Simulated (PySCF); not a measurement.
**Does the structure fit the spectrum?**

A compound C7H13P gives the data below (simulated from a calculation) and was assigned the structure `CC1=C(C)P1C(C)C`.

¹³C{¹H} NMR (computed): δ 154.1 (CH), 133.6 (CH2), 34.3 (CH2, 2C), 32.3 (CH2), 28.7 (CH2, 2C).

¹H NMR (400 MHz, computed): δ 6.73 (m, 1H), 6.09 (m, 1H), 5.74 (m, 1H), 1.75 (m, 4H), 1.71 (m, 4H), 1.42 (m, 2H).

- σ from GIAO-PBE0/pcSseg-1
- structure optimised with GFN2-xTB
- run in PySCF 2.14
- one computed conformer, no solvent model, relativity neglected, averaged over atoms made equivalent by symmetry, fast rotation or ring inversion

Referencing at the same level of theory: TMS for ¹H (σref 31.72) and ¹³C (σref 186.93).

Question: Compare with the shifts computed for the proposed structure, pairing carbons in order of shift.

Answer: Mapped SMILES: `[CH3:1][C:2]1=[C:3]([CH3:4])[P:5]1[CH:6]([CH3:7])[CH3:8]`. Hydrogens are named by the atom that carries them.

```json
{"atom": "C2", "computed for proposal": "133.2", "given list": "154.1", "difference": "-20.9"}
{"atom": "C3", "computed for proposal": "133.2", "given list": "133.6", "difference": "-0.4"}
{"atom": "C6", "computed for proposal": "48.2", "given list": "34.3", "difference": "+13.9"}
{"atom": "C7", "computed for proposal": "23.0", "given list": "34.3", "difference": "-11.3"}
{"atom": "C8", "computed for proposal": "23.0", "given list": "32.3", "difference": "-9.3"}
{"atom": "C1", "computed for proposal": "15.5", "given list": "28.7", "difference": "-13.2"}
{"atom": "C4", "computed for proposal": "15.5", "given list": "28.7", "difference": "-13.2"}
```

The rms difference is 13.1 ppm and the largest -20.9 ppm at C2 (fully substituted alkene carbon). The proposal also would give 4 carbon signals, not 5. The carbon types in order of shift don't match either: C, C, CH, CH3, CH3, CH3, CH3 for the proposal against CH, CH2, CH2, CH2, CH2, CH2, CH2 in the data. The proposal doesn't fit.

Question: Which isomer fits?

Answer: `C=CP1CCCCC1`.

δC 154.1: alkene CH; an sp2 carbon of a C=C bond. δC 133.6: terminal =CH2 carbon; an sp2 carbon of a C=C bond. δC 32.3, 28.7: sp3 CH2 in a ring; aliphatic region, no heteroatom directly attached. δH 6.73: hydrogen on an alkene CH; a vinylic proton, deshielded by the sp2 carbon and the C=C anisotropy.

This is the structure that produced the data.

Splittings by ³¹P in the carbon and heteronuclear signals aren't shown, as no couplings were computed. Shifts are as computed. Against solution values, carbons near 30 ppm lie about +3 ppm off and those near 130 ppm about +5 ppm. Of 1211 compounds with measured shifts, 218 miss one by over three times the rms of a fit or turn the order of signals round; such compounds aren't used in these exercises. No couplings were computed; multiplicities are counted from neighbouring protons, with m where these are inequivalent, close in shift, in a saturated or five-membered ring or joined by F or P, and br s for small geminal =CH2 splittings.

Of two timed runs behind this (PBE0/pcSseg-1 NMR shielding; inputs of 21 atoms), the shorter took 43 s of wall time and the longer 45 s, on one thread of Arm Neoverse V1. The hosts were shared with other jobs, which can slow a run.
